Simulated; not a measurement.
**Ligand exchange: In(CH3)(SH)2 + C2H2S → In(SH)3 + C3H4**

Species: In(CH3)(SH)2, singlet; C2H2S (ethynethiol) `C#CS`, singlet; In(SH)3, singlet; C3H4 (propyne) `C#CC`, singlet. The partners trade CH3 for SH: In–CH3 and C–SH bonds give way to In–SH and C–CH3.

Shapes, held fixed at every level: PBE0-D4/def2-TZVP. Flexible molecules stand in one conformer, not always the lowest. Programs: an electronic-structure code. Electronic energies: no zero-point or thermal term.

```
             level                    kind  ΔE (kJ/mol)  less CCSD(T)/def2-TZVPP
     HF/def2-TZVPP            Hartree–Fock       -142.9                    -22.5
PBE0-D4/def2-TZVPP           global hybrid       -123.4                     -3.0
wB97M-V/def2-TZVPP  range-separated hybrid       -123.0                     -2.6
 B2PLYP/def2-TZVPP           double hybrid       -121.9                     -1.5
      MP2/def2-SVP     perturbation theory       -133.4                    -13.0
    MP2/def2-TZVPP     perturbation theory       -119.2                     +1.2
  CCSD(T)/def2-SVP   coupled cluster or CI       -132.8                    -12.4
CCSD(T)/def2-TZVPP   coupled cluster or CI       -120.4                      0.0
```

The highest level, CCSD(T)/def2-TZVPP, gives ΔE = -120.4 kJ/mol; the levels span -142.9 to -119.2. The column of differences is taken from that level and isn't an error. No measured value is set beside it here. For atoms past krypton def2 sets carry core potentials with scalar relativity. Outer-core shells of In are correlated, in sets that cover them unevenly.

Timing: 23 timed runs behind this (inputs of 5 to 9 atoms) took 0.45 s to 1.7 min of wall time each (median 4.4 s), on 2 to 4 threads of various Arm Neoverse and Intel Xeon processors (where recorded). Of these: CCSD(T)/def2-SVP single point (4 runs, 5 to 9 atoms), 0.45 to 4.4 s each; PBE0-D4/def2-TZVP vibrational analysis (3 runs, 5 to 7 atoms), 21 to 69 s each. Each time covers all that its run computed. Some hosts were shared, so the times are rough. The program was a development build.
